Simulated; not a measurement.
Computed with an electronic-structure code on PBE0-D4/def2-TZVP structures; ΔE is electronic, products minus reactants. CBS: MP2 limit from def2 TZ/QZ plus the TZ coupled-cluster correction, frozen cores. DFT in def2-TZVPP. HSE06 is defined as in plane-wave codes. def2 core potentials past Kr. For Ge, Se, Sn outer-core shells are correlated without core-valence functions, which leaves a few kJ/mol of doubt a bond. Scalar relativity is left out up to krypton. One conformer a species, not always the lowest.

Consider the redistribution: `[F][Ge]([F])([Cl])[SeH]` + `[CH3][SnH2][C]#N` → `N#[C][Ge]([F])([F])[Cl]` + `[CH3][SnH2][SeH]`.

```json
{"level": "r2SCAN0-D4", "ΔE (kcal/mol)": "4.2"}
{"level": "HSE06-D4", "ΔE (kcal/mol)": "4.3"}
{"level": "revPBE", "ΔE (kcal/mol)": "4.5"}
{"level": "r2SCAN0", "ΔE (kcal/mol)": "4.2"}
```

Q: What does CCSD(T)/CBS give? (An estimate is asked.)

A: the program gave: +3.7 kcal/mol. The listed levels differ from it by 0.5, 0.6, 0.8, 0.5 kcal/mol.

Largest T1 diagnostic among the species: 0.013.

At CCSD(T), def2-SVP lies −1.8 kcal/mol from the extrapolated value and def2-TZVPP +0.4 kcal/mol. Leaving LDA and LC-ωPBE aside and taking each functional with its dispersion term where it has one, the values, not all of them listed here, spread over 1.1 kcal/mol, from PBE-QIDH to BLYP-D4.

CCSD(T)/CBS has its own doubt, a few kJ/mol and more with outer-core shells, so smaller differences from it don't rank the levels.

Wall-clock times of runs on species here (6 to 9 atoms): BLYP-D4/def2-TZVPP single point (4 runs), 0.9 to 2.8 s each; HSE06-D4/def2-TZVPP single point (3 runs), 2.9 to 4.2 s each; PBE0-D4/def2-TZVP relaxation (4 runs), 12 to 39 s each; PBE0-D4/def2-TZVP vibrational analysis (4 runs), 58 s to 2.3 min each. They ran on 2 to 4 threads of Intel Xeon 6975P-C (where recorded). Some hosts were shared, so the times are rough. The program was a development build.
